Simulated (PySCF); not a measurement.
**Unknown compound**

An unknown has the formula C6H9NO2. Its calculated NMR data are:

1H NMR (400 MHz, computed): δ 4.20 (m, 1H), 4.03 (m, 1H), 3.97 (m, 1H), 3.82 (m, 1H), 3.68 (m, 1H), 3.36 (m, 1H), 1.07 (d, 3H).

13C{1H} NMR (computed): δ 120.5 (C), 76.0 (CH2), 75.5 (CH), 73.8 (CH2), 65.3 (CH), 18.6 (CH3).

Calculated, not measured (PySCF): coordinates at the GFN2-xTB level, GIAO PBE0/pcSseg-1 shieldings. Gas phase, non-relativistic Hamiltonian, one averaged value for each set of equivalent atoms, single conformer.

References, each an isolated molecule treated in the same way: 1H, 13C against TMS.

Task: Choose the structure that fits.
A. C=CO/C=C/NC(C)=O
B. CC(=O)[C@@H]1C[C@H]1NC=O
C. C[C@@H]1CO[C@@H](C#N)CO1
D. [H]/N=C\[C@H]1CCCOC1=O

Result: C. 

The formula gives 3 degrees of unsaturation (1 ring in the answer). 6 carbon signals for 6 carbons: no two carbons are equivalent. Carbon types of the structure: 1 × C, 2 × CH, 2 × CH2, 1 × CH3, which accounts for all hydrogens. δC 120.5: nitrile carbon; C≡N carbons fall here, among the sp2 signals but without a proton. δC 76.0, 73.8: sp3 CH2 bonded to O; deshielded by the electronegative neighbour. δC 75.5: sp3 CH bonded to O; deshielded by the electronegative neighbour. δC 65.3: sp3 CH bonded to O, α to a nitrile; pulled downfield by the heteroatom. δC 18.6: methyl carbon; a saturated carbon with 1 carbon neighbour and no heteroatom attached.

The others: CC(=O)[C@@H]1C[C@H]1NC=O would give 6 signals for carbon-bound and other non-exchanging H, not 7; C=CO/C=C/NC(C)=O would give 6 signals for carbon-bound and other non-exchanging H, not 7; [H]/N=C\[C@H]1CCCOC1=O would give 8 signals for carbon-bound and other non-exchanging H, not 7.

Shifts are as computed. Against solution values, carbons near 30 ppm lie about +3 ppm off and those near 130 ppm about +5 ppm. Of 1211 compounds with measured shifts, 218 miss one by over three times the rms of a fit or turn the order of signals round; such compounds aren't used in these exercises. No couplings were computed; multiplicities are counted from neighbouring protons, with m where these are inequivalent, close in shift, in a saturated or five-membered ring or joined by F or P, and br s for small geminal =CH2 splittings.

Run times: 4 timed runs behind this (PBE0/pcSseg-1 NMR shielding; inputs of 18 atoms) took 27 to 58 s of wall time each, on one thread of Arm Neoverse N1 or Intel Xeon Platinum 8488C (where recorded). Some hosts were shared with other jobs, which can slow a run.
